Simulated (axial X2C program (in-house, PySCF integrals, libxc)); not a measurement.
**IDsI: the levels of the configuration d8 s0**

Computed with an in-house all-electron X2C program for linear molecules (integrals from PySCF): two-component X2C with atomic mean-field Coulomb and Gaunt terms, basis I dyall-v3z, Ds dyall-v3z (cores contracted in-house). Orbitals come from Hartree–Fock averaged over the configuration Ds d8 s0; CI then distributes these electrons over the d, s shells of Ds.

I–Ds–I held linear, both bonds 2.612 Å (near the minimum of the configuration average).

Active spinors (ω > 0):

```csv
shell,ω,ε (eV),character
d,3/2,-11.92,96% Ds d
d,1/2,-11.40,"64% Ds d, 25% Ds s, 10% I p"
d,5/2,-9.72,100% Ds d
d,1/2,-9.53,"78% Ds d, 10% I p, 8% Ds s"
d,3/2,-8.99,"84% Ds d, 12% I p"
s,1/2,2.78,"81% Ds s, 10% I d, 6% Ds d"
```

Lowest levels of this model:

```csv
Ω,energy (cm⁻¹),g∥,configuration
4,0,9.87,100% d8
0,1929,0.00,100% d8
1,3079,2.51,100% d8
2,5656,5.15,100% d8
1,5895,2.53,100% d8
3,5960,6.88,100% d8
0,7883,0.00,100% d8
2,12452,4.32,100% d8
3,17333,6.99,100% d8
0,18024,0.00,100% d8
1,19671,2.37,100% d8
2,21035,4.38,100% d8
0,21205,0.00,100% d8
0,22284,0.00,100% d8
2,22863,4.41,100% d8
1,24795,3.31,100% d8
```

g∥ is the magnitude of 2⟨Lz + ge Sz⟩ for the +Ω component.

From Ω and g∥ of the lowest level, whose 2⟨Lz + ge Sz⟩ is positive, find ⟨Sz⟩ and ⟨Lz⟩ (ge = 2.0023).

Ω = ⟨Lz⟩ + ⟨Sz⟩ = 4 and ⟨Lz⟩ + ge⟨Sz⟩ = 4.935, so ⟨Sz⟩ = 0.93 and ⟨Lz⟩ = 3.07.

Occupations of the active spinors in the lowest level by ω, shell by shell in order of energy: -5/2: 0.00; -3/2: 1.00 0.00; -1/2: 1.00 1.00 0.00; 1/2: 1.00 1.00 0.00; 3/2: 1.00 1.00; 5/2: 1.00. The leading determinant has weight 1.00 among 24.

This point took 18 s on 1 thread of Arm Neoverse N1, on a shared host.

Dynamic correlation is missing, so gaps between terms are too wide and other configurations may lie lower; the lowest level listed is that of this model, not necessarily the ground state. For d shells the ligand-field splittings (σ, π, δ) and their order can be off by a thousand cm⁻¹ or more. At most 4 roots were kept for each Ω > 0 (twice that for Ω = 0) within 3.2 eV of the lowest, so higher up levels can be missing between those listed; levels with Ω > 0 are doubly degenerate and listed once, Ω = 0 levels singly. Some active spinors are only partly of the character that their shell is named for, so the shell names and counts are nominal. States that fill the shells left empty in the average are placed too high. The molecule was held linear; bending was not examined.
